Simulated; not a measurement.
Results of a calculation; reference values are marked as such.
Problem. Hs4+, 104 electrons, occupied as [Rn] 5f14 6d4. Code: a radial shooting solver on a logarithmic mesh with Libxc functionals. Model: scalar-relativistic Kohn-Sham, PBE, spin-polarised, spherical densities, finite nucleus; open shells are filled with parallel spins first (spin-orbit coupling, left out, can overturn this in heavy ions); Fermi nuclear charge, rms radius 5.97 fm (estimated from 0.836 A^(1/3) + 0.57 fm). Some entries of the table are withheld. Estimate them.

| orbital | occ. | eigenvalue (eV) | r(max) (bohr) |
|---|---|---|---|
| 1s down | 1 | -174168.2 | 0.005804 |
| 1s up | 1 | -174168.1 | 0.005804 |
| 2s up | 1 | -34860.27 | 0.03683 |
| 2s down | 1 | -34860.14 | 0.03683 |
| 2p up | 3 | -26871.34 | 0.03347 |
| 2p down | 3 | -26871.21 | 0.03347 |
| 3s up | 1 | -9272.939 | 0.1060 |
| 3s down | 1 | -9272.895 | 0.1060 |
| 3p up | 3 | -7128.830 | 0.1133 |
| 3p down | 3 | -7128.785 | 0.1133 |
| 3d up | 5 | -5722.329 | 0.09360 |
| 3d down | 5 | -5722.239 | 0.09360 |
| 4s up | 1 | -2618.564 | 0.2348 |
| 4s down | 1 | -2618.458 | 0.2348 |
| 4p up | 3 | -1923.536 | 0.2598 |
| 4p down | 3 | -1923.442 | 0.2598 |
| 4d up | 5 | -1387.722 | 0.2623 |
| 4d down | 5 | -1387.609 | 0.2623 |
| 4f up | 7 | -874.9894 | 0.2220 |
| 4f down | 7 | -874.8818 | 0.2220 |
| 5s up | 1 | -681.0860 | 0.4707 |
| 5s down | 1 | -680.8239 | 0.4706 |
| 5p up | 3 | -452.6296 | 0.5346 |
| 5p down | 3 | -452.4071 | 0.5347 |
| 5d up | 5 | -261.4048 | 0.5902 |
| 5d down | 5 | -261.1890 | 0.5903 |
| 6s up | 1 | -147.9739 | 0.9536 |
| 6s down | 1 | -146.7626 | 0.9507 |
| 6p up | 3 | -90.3775 | 1.160 |
| 6p down | 3 | -88.0468 | 1.151 |
| 5f up | 7 | (1) | (2) |
| 5f down | 7 | (3) | (4) |
| 6d up | 4 | -45.5214 | 1.520 |
| 6d down | 0 | -42.3939 | 1.506 |

Solution. 
(1) 5f up eigenvalue (eV): -86.1492
(2) 5f up r(max) (bohr): 0.6694
(3) 5f down eigenvalue (eV): -85.5929
(4) 5f down r(max) (bohr): 0.6690

Cost: the run behind this took 0.47 s of wall time on one thread (processor not recorded).
